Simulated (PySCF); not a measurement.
Gas-phase reaction: 4 ZnCH3 + 2 C4H10 (isobutane) ⇌ 4 ZnH2 + 3 C4H8 (1-butene)

Method: PySCF energies plus ideal-gas RRHO corrections (1 bar). S°(298 K) at PBE0/def2-TZVP differs from the NASA 1993 table for C4H8 (1-butene) (-15 J/mol/K); whether the harmonic model or the table's entry is off was not settled. † marks an energy on the PBE0/def2-TZVP geometry and frequencies; other levels use their own. 6-31G* has spherical d functions here. Open shells (unrestricted): ZnCH3 (multiplicity 2); the rest are closed-shell singlets. B3LYP is the form with VWN-RPA correlation. Zn: all electrons, no relativistic terms. ZnCH3, ZnH2: computed as isolated molecules; such fragments, hydroxides, amides, oligomers or adducts are transient or little studied in the gas. The harmonic model lacks anharmonicity and excited electronic states, which grow with temperature; levels with a mode under 35 cm⁻¹ are left out. Internal rotation in C4H10 (isobutane), C4H8 (1-butene) is treated as a harmonic vibration of one conformer, which makes the entropy rough.

```csv
level,"ΔE electronic, kJ","ΔH°(298 K), kJ","ΔS°(298 K), J/K","ΔG°(1800 K), kJ"
B3LYP/6-31G*,213,136,94,-83
B3LYP/def2-TZVP†,101,34,78,-141
BLYP/def2-TZVP†,84,17,78,-157
M06-2X/def2-TZVP†,185,118,78,-56
PBE/def2-TZVP†,121,54,78,-121
PBE0/def2-TZVP,144,77,78,-97
ωB97X-V/def2-TZVP†,68,1,78,-174
```
ΔH° is lowest at ωB97X-V/def2-TZVP† and highest at B3LYP/6-31G*. No reference value is set beside these.
